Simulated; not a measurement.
`[SiH3][PH][GaH][SiH3]`. Charge 0, multiplicity 1.

```xyz
12

Si   -2.3650    0.9874   -0.4469
P    -1.2396    0.1325    1.2966
Ga    0.8394    0.5459    0.3835
Si    2.4490   -1.2320    0.1465
H    -1.7726    0.6917   -1.7825
H    -2.3875    2.4614   -0.2677
H    -3.7546    0.4599   -0.4405
H    -1.3095   -1.2273    0.8926
H     1.1295    2.0398   -0.0150
H     2.6769   -1.5036   -1.3014
H     3.7594   -0.8647    0.7520
H     1.9746   -2.4909    0.7827
```

Question: What are the harmonic wavenumbers in cm⁻¹ at PBE0-D4/def2-TZVP (finite differences of forces, unscaled)? (An estimate is asked.)

Answer: The calculation gave: 21, 31, 64, 85, 112, 309, 362, 366, 439, 456, 476, 489, 559, 592, 664, 782, 857, 902, 932, 935, 940, 953, 1947, 2194, 2200, 2211, 2220, 2222, 2237, 2406.

Question: Is this a minimum?

Answer: Yes, all 30 modes are real.

Question: Give the ideal-gas thermochemistry at 298.15 K and 1 bar (rigid rotor, harmonic oscillator; point group C1, symmetry number 1).

Answer: Zero-point energy 173.2 kJ/mol; H(298) − E = 201.6 kJ/mol; entropy 429.8 J/(mol·K), of which translation 172.5, rotation 120.9, vibration 136.4; G(298) − E = 73.5 kJ/mol. Modes under 100 cm⁻¹ are hindered rotations or soft bends, so the harmonic entropy is rough.

Question: And at 400, 500, 600, 800 and 1000 K?

Answer: 
```tsv
T (K)	H − E (kJ/mol)	S (J/mol/K)	G − E (kJ/mol)
400	217.6	475.7	27.3
500	235.2	515.0	-22.3
600	254.4	550.0	-75.6
800	296.5	610.4	-191.8
1000	342.3	661.4	-319.1
```

Wall-clock times of runs on this molecule (12 atoms): PBE0-D4/def2-TZVP relaxation, 2.1 min; PBE0-D4/def2-TZVP vibrational analysis, 3.8 min. They ran on 4 threads of Arm Neoverse V2. The hosts were shared, so the times are rough. The program was a development build.
